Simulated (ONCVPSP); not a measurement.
thulium: ONCV pseudisation with revPBE, scalar-relativistic reference atom.

| Property | Result |
| --- | --- |
| Element | thulium |
| Generator | ONCVPSP 4.0.1 |
| Type | optimised norm-conserving Vanderbilt (ONCV) |
| Functional | revPBE |
| Relativity | scalar-relativistic |
| Frozen core | [Kr] 4d10 4f13 |
| Valence charge | 10 |
| Reference configuration | 5s2 5p6 6s1 (charge +1) |
| Partial waves | 5s+6s: rc 1.85 bohr, ncon 4, nbas 9, qcut 6.2 1/bohr, 2 projectors; 5p: rc 1.75 bohr, ncon 4, nbas 8, qcut 6.6 1/bohr, 1 projector; d scattering state at 0.18 Ha: rc 1.90 bohr, ncon 5, nbas 9, qcut 5.9 1/bohr, 2 projectors, debl 3.4 Ha |
| Local potential | polynomial inside 1.40 bohr (lpopt 3, dvloc0 6 Ha) |
| Core correction | none |

In the d channel the program set the typed energies aside and used 0.050, 3.450 Ha.

All-electron outer shells of the reference configuration (revPBE, scalar-relativistic, ld1.x):

```tsv
shell	level (eV)	outermost node (bohr)	outermost maximum (bohr)
5p	-33.58	0.63	1.26
4f	-9.68	–	0.50
6s	-9.03	1.48	3.13
```

Calculated quality:

| Item | Value |
| --- | --- |
| Cutoffs needed | 16 Ha and 20 Ha (the cutoffs (Ha) at which the residual kinetic energy of the hardest occupied pseudo-wave falls to 1 and 0.1 mHa per electron) |
| Ghost test | no bound ghost flagged; no localised positive-energy state flagged |
| Configuration tests | tests left out (the all-electron energies of this program are off by 10 to 40 meV for near-neutral 4f atoms) |

Generation and tests took about 7.2 s on one core of a shared server CPU.
